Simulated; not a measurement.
Program: an electronic-structure code.

Input:

```yaml
crystal:
  periodic: [false, false, false]
  atoms:
    - { symbol: Ti, position_ang: [0.054891, 0.173609, 0.220331] }
    - { symbol: Cl, position_ang: [0.373395, 1.329998, 2.163369] }
    - { symbol: O, position_ang: [1.596593, -0.133429, -0.55402] }
    - { symbol: H, position_ang: [2.258802, -0.766202, -0.780263] }
    - { symbol: O, position_ang: [-0.999922, 1.070574, -0.856128] }
    - { symbol: H, position_ang: [-1.876232, 1.146733, -1.197017] }
    - { symbol: O, position_ang: [-0.696645, -1.305418, 0.73931] }
    - { symbol: H, position_ang: [-0.916146, -1.755081, 1.549352] }
    - { symbol: O, position_ang: [-0.877905, -1.551739, 3.648009] }
    - { symbol: H, position_ang: [-0.523432, -0.658644, 3.641256] }
magnetization:
  spin_polarized: true
  initial_magnetization: 1
basis:
  gaussian: { orbitals: def2-SVP }
hamiltonian:
  xc: hf
neb:
  order_check: false
  images: 5
  f_tol: 0.05
  max_iterations: 8
  max_displacement: 0.5
  optimiser: fire
  final_atoms:
    - { symbol: Ti, position_ang: [-0.37498063, -0.38491485, -0.45359226] }
    - { symbol: Cl, position_ang: [0.66627309, 0.21960708, 2.88849566] }
    - { symbol: O, position_ang: [1.35667985, -0.15687592, 0.06827592] }
    - { symbol: H, position_ang: [2.27863806, 0.00141634, 0.15446022] }
    - { symbol: O, position_ang: [-1.29975319, 1.00448379, -1.1447952] }
    - { symbol: H, position_ang: [-1.77794641, 1.73090009, -1.4989369] }
    - { symbol: O, position_ang: [-1.12801782, -2.02657242, -0.36750103] }
    - { symbol: H, position_ang: [-1.53794861, -2.8711624, -0.35662253] }
    - { symbol: O, position_ang: [0.07501699, 0.44101847, 4.4329091] }
    - { symbol: H, position_ang: [0.13543767, -0.40749918, 4.85150601] }
  initial_path:
    images:
      - { positions_ang: [[0.054891, 0.173609, 0.220331], [0.373395, 1.329998, 2.163369], [1.596593, -0.133429, -0.55402], [2.258802, -0.766202, -0.780263], [-0.999922, 1.070574, -0.856128], [-1.876232, 1.146733, -1.197017], [-0.696645, -1.305418, 0.73931], [-0.916146, -1.755081, 1.549352], [-0.877905, -1.551739, 3.648009], [-0.523432, -0.658644, 3.641256]] }
      - { positions_ang: [[0.04006639, 0.10433204, 0.14453735], [0.21779648, 0.92413414, 2.31117362], [1.67676479, -0.054977, -0.56369418], [2.2541312, -0.78442187, -0.73082847], [-1.00306587, 1.18080812, -0.82708188], [-1.89483475, 1.12068508, -1.13461107], [-0.70393153, -1.44128905, 0.29862864], [-0.99685133, -1.89533536, 1.09956275], [-0.64136733, -0.96176591, 3.92945067], [-0.55530906, -0.6417692, 4.04706159]] }
      - { positions_ang: [[0.02524179, 0.03505508, 0.06874369], [0.06219796, 0.51827028, 2.45897824], [1.75693659, 0.023475, -0.57336837], [2.2494604, -0.80264174, -0.68139395], [-1.00620973, 1.29104224, -0.79803577], [-1.9134375, 1.09463716, -1.07220513], [-0.71121806, -1.5771601, -0.14205273], [-1.07755666, -2.03558971, 0.64977349], [-0.40482966, -0.37179282, 4.21089234], [-0.58718612, -0.6248944, 4.45286717]] }
      - { positions_ang: [[0.01041718, -0.03422188, -0.00704996], [-0.09340056, 0.11240642, 2.60678286], [1.83710838, 0.10192701, -0.58304255], [2.24478961, -0.8208616, -0.63195942], [-1.0093536, 1.40127636, -0.76898965], [-1.93204026, 1.06858924, -1.0097992], [-0.71850459, -1.71303115, -0.58273409], [-1.15826199, -2.17584407, 0.19998424], [-0.16829198, 0.21818027, 4.49233402], [-0.61906319, -0.6080196, 4.85867276]] }
      - { positions_ang: [[-0.11804875, -0.15111954, -0.15589739], [0.15982399, 0.14813998, 2.70068713], [1.67696554, 0.01565936, -0.36593639], [2.25607242, -0.54676896, -0.36981954], [-1.10615346, 1.26901217, -0.89425817], [-1.88067564, 1.28935953, -1.1728451], [-0.855009, -1.81754491, -0.51098973], [-1.2848242, -2.40761684, 0.01444865], [-0.08718899, 0.29245967, 4.47252571], [-0.3675629, -0.54117946, 4.85628384]] }
      - { positions_ang: [[-0.24651469, -0.26801719, -0.30474483], [0.41304854, 0.18387353, 2.79459139], [1.51682269, -0.07060828, -0.14883023], [2.26735524, -0.27267631, -0.10767966], [-1.20295333, 1.13674798, -1.01952669], [-1.82931103, 1.51012981, -1.335891], [-0.99151341, -1.92205867, -0.43924538], [-1.4113864, -2.63938962, -0.17108694], [-0.006086, 0.36673907, 4.45271741], [-0.11606261, -0.47433932, 4.85389493]] }
      - { positions_ang: [[-0.37498063, -0.38491485, -0.45359226], [0.66627309, 0.21960708, 2.88849566], [1.35667985, -0.15687592, 0.06827592], [2.27863806, 0.00141634, 0.15446022], [-1.29975319, 1.00448379, -1.1447952], [-1.77794641, 1.73090009, -1.4989369], [-1.12801782, -2.02657242, -0.36750103], [-1.53794861, -2.8711624, -0.35662253], [0.07501699, 0.44101847, 4.4329091], [0.13543767, -0.40749918, 4.85150601]] }
  spring: -5.0
```

Command:

```bash
$ dft run input.yaml --threads 4 --pin off --max-ram 5120MiB --backend cpu --events-out ev --progress --plain --runs-dir out
```

What happens when this is run?

The program refused the input.

```
Error: invalid value for `neb.spring`: must be finite and > 0; got -5 eV/Å²
```

The run behind this (10 atoms in its input) lasted 0.02 s of wall time on 4 threads of Intel Xeon 6975P-C (Granite Rapids). The host was shared, and the program was a development build.
